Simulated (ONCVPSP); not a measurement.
Am, ONCV: configuration errors across variants

- Element: americium (Am)
- Generator: ONCVPSP 4.0.1
- Type: optimised norm-conserving Vanderbilt (ONCV)
- Functional: LDA (Perdew-Zunger)
- Relativity: fully relativistic
- Frozen core: [Xe] 4f14 5d10 5f6
- Valence charge: 11
- Reference configuration: 6s2 6p6 6d1 7s0.5 (charge +1.5)
- Partial waves: 6s+7s: rc 2.20 bohr, ncon 4, nbas 7, qcut 4.5 1/bohr, 2 projectors; 6p: rc 2.90 bohr, ncon 4, nbas 7, qcut 4.7 1/bohr, 2 projectors, debl 1.4 Ha; 6d: rc 3.95 bohr, ncon 4, nbas 8, qcut 4.4 1/bohr, 2 projectors, debl 3.3 Ha
- Local potential: polynomial inside 1.95 bohr (lpopt 5, dvloc0 3 Ha)
- Core correction: Teter function, fcfact 1.75, rcfact 1.5

Open shells are filled in proportion to 2j + 1.

In the p channel the program set the typed energies aside and used -1.204, 0.050 Ha (j = l + 1/2; the other j can differ).

All-electron excitation energies from the reference (eV): (1) 6s2 6p6 6d1 7s2 -13.020; (2) 6s2 6p6 6d1 7s1 -5.741; (3) 6s2 6p6 6d1 7s0 7.213; (4) 6s2 6p6 6d2 7s1 -10.606.

2 further variants failed, have other tests or another functional or relativity, and are left out.

Errors AE − PS in meV (a dash: test not solved or not reliable):

| change | (1) | (2) | (3) | (4) | bound ghosts | GHOST(+) flags above zero |
| --- | --- | --- | --- | --- | --- | --- |
| base | +9.9 | +1.6 | +3.7 | -18 | none | none |
| d: rc 5.78 | -1.7 | -0.2 | +1.1 | +18 | none | none |
| p: nproj 3 | +9.9 | +1.6 | +3.7 | -18 | none | none |
| all radii but the core radius scaled by about 0.85 (s 1.86, p 2.46, d 3.36 bohr); local potential polynomial inside 1.66 bohr (lpopt 5, dvloc0 3 Ha) | +12 | +1.9 | +4.3 | -20 | none | s |

**Question.** Give the same row for: s: qcut 2.9.

**Answer.** +8.3, +1.3, +3.3, -18; bound ghosts: none; GHOST(+) flags above zero: none.

Time and hardware: 5 timed runs behind this took 7.7 to 9.2 s of wall time each (median 8.3 s), on one thread (processor not recorded).
